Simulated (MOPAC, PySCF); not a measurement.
[Zn(CH3)(OCH3)], neutral singlet in the gas phase. 

Cartesian coordinates (Å):
```xyz
10

Zn     0.5997     0.1228     0.2870
C      1.2895    -0.5594    -1.3771
H      0.8034    -1.5197    -1.6429
H      2.3819    -0.7361    -1.3048
H      1.1092     0.1578    -2.2033
O      0.0966     0.8791     1.8303
C     -0.9975     0.4989     2.6136
H     -0.9388    -0.5513     3.0012
H     -1.9861     0.5897     2.0930
H     -1.0613     1.1565     3.5132
```
Charge 0, multiplicity 1.

All levels are single points at this geometry (PBE-D3(BJ)/def2-SVP); Pople sets use spherical d functions. Orbital energies aren't observables, and empty levels follow the basis.

HF/3-21G in PySCF gives gap (eV) = 12.51.

Q: Estimate the gap (eV) from each of these levels: PBE-D3(BJ)/def2-TZVP in PySCF; TPSSh-D3(BJ)/def2-TZVP in PySCF; B3LYP/LANL2DZ in PySCF; M06-2X/6-31G* (LANL2DZ on Zn) in PySCF; PBE/6-31G* (LANL2DZ on Zn) in PySCF; HF/STO-3G in PySCF; PM3 in MOPAC; PM6 in MOPAC.

A: 
```json
[
 {"level": "PBE-D3(BJ)/def2-TZVP in PySCF", "gap (eV)": "4.50"},
 {"level": "TPSSh-D3(BJ)/def2-TZVP in PySCF", "gap (eV)": "5.66"},
 {"level": "B3LYP/LANL2DZ in PySCF", "gap (eV)": "5.94"},
 {"level": "M06-2X/6-31G* (LANL2DZ on Zn) in PySCF", "gap (eV)": "8.64"},
 {"level": "PBE/6-31G* (LANL2DZ on Zn) in PySCF", "gap (eV)": "4.26"},
 {"level": "HF/STO-3G in PySCF", "gap (eV)": "10.04"},
 {"level": "PM3 in MOPAC", "gap (eV)": "10.71"},
 {"level": "PM6 in MOPAC", "gap (eV)": "10.16"}
]
```
